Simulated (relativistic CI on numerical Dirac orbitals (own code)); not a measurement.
## Level scheme of Pa¹¹⁺

These numbers are calculated, not measured: Dirac-Coulomb-Breit CI, KLI orbitals optimised for each configuration, QED by a radiative potential, unscaled Slater integrals (own radial code, finite nucleus).

Configurations in the expansion (outside the closed core [Xe] 4f14): 5d10.6s2, 5d10.6s.6p, 5d10.6s.5f, 5d10.6s.6d, 5d10.6s.6f, 5d9.6s2.5f, 5d10.6p.6d, 5d10.6s.6g, 5d10.5f.6d, 5d10.6s.7s, 5d9.6s2.6p, 5d10.6s.7p, 5d9.6s2.5g, 5d10.5g.6p, 5d10.6s.5g, 5d10.5f.5g, 5d10.6s.7d, 5d10.6s.8s, 5d10.6p.6g, 5d10.6d.6f, 5d10.6p2, 5d9.5f.6p2, 5d10.5f2, 5d9.5f3, 5d10.5f.6p, 5d9.5f2.6p, 5d10.6d2, 5d9.5f.6d2, 5d10.6f2, 5d9.5f.6f2, 5d10.5g2, 5d9.5f.5g2. Double excitations out of closed p, d and f shells are left out; levels of such configurations are missing from the list, as are those of other unlisted configurations, and high levels can miss mixing partners. Some configurations lack a partner that the ground configuration has and come out too high, among them 5d9.6s2.6p, 5d9.6s2.5g.

```csv
No.,Configuration,Term,J,E (cm⁻¹),%,Next component (%),Lifetime (s)
1,5d10.6s2,1S,0,0,99,1 5d10.6p2 1S,
2,5d10.6s.6p,3P°,0,137830,99,,
3,5d10.6s.6p,3P°,1,149000,79,19 1P°,9.56e-10
4,5d10.6s.6p,3P°,2,243659,99,1 5d9.5f.6p2 3P°,9.69e-05
5,5d10.6s.6p,1P°,1,270037,77,20 3P°,3.71e-11
6,5d10.6s.5f,3F°,2,283098,99,1 5d9.5f2.6p 3F°,2.77e-04
7,5d10.6s.5f,3F°,3,285173,94,5 1F°,4.19e-04
8,5d10.6s.5f,3F°,4,289900,99,1 5d9.5f2.6p 3F°,
9,5d10.6s.5f,1F°,3,300232,93,5 3F°,2.49e-03
10,5d10.6p2,3P,0,347478,74,25 1S,5.86e-11
11,5d10.6p2,1D,2,437238,60,30 3P,5.68e-11
12,5d10.6p2,3P,1,437255,100,,2.80e-11
13,5d10.5f.6p,3G,3,460477,71,21 1F,1.97e-10
14,5d10.5f.6p,3F,2,468826,50,25 1D,1.72e-10
15,5d10.5f.6p,3D,3,472641,46,34 3F,1.77e-10
16,5d10.5f.6p,3G,4,474014,45,29 3F,1.84e-10
17,5d10.6s.6d,3D,1,511947,98,2 5d10.5f.6p 3D,1.23e-11
18,5d10.6s.6d,3D,2,515363,66,17 1D,1.29e-11
19,5d10.6p2,3P,2,527030,34,31 5d10.6s.6d 3D,2.80e-11
20,5d10.6s.6d,3D,3,529720,97,1 5d10.5f.6p 3F,1.83e-11
21,5d10.6s.6d,1D,2,556173,22,20 5d10.6p2 1D,1.75e-11
22,5d10.5f.6p,3F,3,560719,36,36 1F,4.76e-11
23,5d10.6p2,1S,0,565058,69,25 3P,2.14e-11
24,5d10.5f.6p,3G,4,565910,48,48 3F,4.77e-11
25,5d10.5f.6p,3G,5,572006,99,,5.07e-11
26,5d10.5f.6p,3D,2,572990,66,23 3F,2.65e-11
27,5d10.5f.6p,3D,3,574379,52,25 1F,3.60e-11
28,5d10.5f.6p,1G,4,575398,61,21 3F,5.86e-11
29,5d10.5f.6p,3D,1,577231,98,2 5d10.6s.6d 3D,3.00e-11
30,5d10.5f2,3H,4,591054,95,3 1G,4.03e-09
31,5d10.5f2,1D,2,595261,30,30 5d10.5f.6p 1D,2.78e-11
32,5d10.5f2,3H,5,596487,100,,9.17e-06
33,5d10.5f2,3F,2,599235,82,8 5d10.5f.6p 1D,8.01e-11
34,5d10.5f2,3H,6,601916,98,2 1I,1.96e-03
35,5d10.5f2,3F,3,602397,98,2 5d10.5f.6p 3F,1.62e-09
36,5d10.5f2,3F,4,603135,59,34 1G,1.73e-09
37,5d10.5f2,1G,4,610855,52,39 3F,7.83e-10
38,5d10.5f2,3P,0,618519,97,3 1S,2.45e-09
39,5d10.5f2,3P,2,620150,69,18 1D,1.02e-10
40,5d10.5f2,3P,1,620611,100,,5.02e-09
41,5d10.5f2,1I,6,620814,98,2 3H,4.43e-04
42,5d10.5f2,1D,2,628401,50,30 3P,5.29e-11
43,5d10.6s.7s,3S,1,649595,100,,1.05e-11
44,5d10.5f2,1S,0,654705,60,32 5d10.6s.7s 1S,1.79e-11
45,5d9.6s2.6p,3P°,2,663182,56,29 3D°,1.57e-09
```

Energies count from the lowest computed level; ° marks odd parity; lifetimes are radiative, by E1, M1, E2, M2, E3 decay to levels of this space only; some are left blank where a channel outside the calculation adds to the decay or the decay crosses a small, uncertain gap.

The mean weight of the leading LS term, summed over parents, in these 45 levels is 75 %, and that of the leading jj configuration (from the same eigenvectors) 85 %.

At this charge transitions that keep the count of f electrons are usually good to a few per cent. Levels and lines within the n = 5 or 6 shells can be off by up to 10 % or somewhat more, and those that change n by about 2 %, since core polarisation is missing. Levels that differ in their count of f electrons can be misplaced by several ten thousand cm⁻¹, since the correlation energy of f electrons is missing or only estimated; rates across such gaps can be off by orders of magnitude.

LS names give the leading component of a level, which can be under half, so a name can repeat, a term be missing and a line seem to break the LS rules.

The run behind this took 12 s of wall time on one thread of Arm Neoverse V1. The host was shared with other jobs, which can slow a run.
